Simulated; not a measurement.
The numbers below are computed, except where a source is named.
Correlation energies from several functionals, in hartree. Species: F2+ [He] 2s2 2p3; Ne [Ne]. Level of theory: non-relativistic Kohn-Sham, PBE, spin-polarised, spherical densities, point nucleus (a radial shooting solver on a logarithmic mesh with Libxc functionals). Every spin shell is full or empty, so the densities are truly spherical. Functionals are evaluated on that one density, not self-consistently.

PW92: F2+ -0.48652; Ne -0.74030
VWN5: F2+ -0.48934; Ne -0.74387
PZ: F2+ -0.47839; Ne -0.73766
Wigner: F2+ -0.27791; Ne -0.51481
Chachiyo: F2+ -0.47055; Ne -0.72476
PW91: F2+ -0.21806; Ne -0.37838
AM05: F2+ -0.43483; Ne -0.66533
r2SCAN: F2+ -0.19733; Ne -0.34622
Tao-Mo: F2+ -0.16787; Ne -0.31120

Cost: of two timed runs behind this, the shorter took 0.14 s of wall time and the longer 0.16 s, on one thread (processor not recorded).
